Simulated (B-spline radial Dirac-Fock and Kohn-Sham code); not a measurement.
# X-ray scattering factor of Es⁵⁸⁺

System: the Es⁵⁸⁺ ion, [Kr] 4d5.

Calculated with a radial B-spline solver, using Dirac-Fock orbitals of the configuration average with a finite nucleus. f₀ is the Fourier transform of the spherical electron density, S the Waller-Hartree incoherent function, and s = sin θ/λ.

| s (Å⁻¹) | f₀ | S |
| --- | --- | --- |
| 0 | 41.000 | 0.000 |
| 0.05 | 40.972 | 0.024 |
| 0.1 | 40.890 | 0.097 |
| 0.15 | 40.753 | 0.218 |
| 0.2 | 40.562 | 0.384 |
| 0.25 | 40.319 | 0.596 |
| 0.3 | 40.026 | 0.849 |
| 0.35 | 39.683 | 1.143 |
| 0.4 | 39.295 | 1.473 |
| 0.45 | 38.862 | 1.837 |
| 0.5 | 38.388 | 2.231 |
| 0.6 | 37.327 | 3.097 |
| 0.7 | 36.139 | 4.042 |
| 0.8 | 34.850 | 5.040 |
| 0.9 | 33.488 | 6.067 |
| 1 | 32.080 | 7.103 |
| 1.1 | 30.652 | 8.132 |
| 1.2 | 29.229 | 9.143 |
| 1.4 | 26.474 | 11.085 |
| 1.6 | 23.945 | 12.903 |
| 1.8 | 21.712 | 14.597 |
| 2 | 19.796 | 16.172 |
| 2.5 | 16.224 | 19.598 |
| 3 | 13.775 | 22.325 |
| 3.5 | 11.810 | 24.512 |
| 4 | 10.074 | 26.348 |
| 5 | 7.348 | 29.358 |
| 6 | 5.761 | 31.694 |

f₀ starts at the number of electrons, 41, and has fallen to half at s ≈ 1.93 Å⁻¹. The sum of ⟨r²⟩ over the electrons is 1.499 bohr².
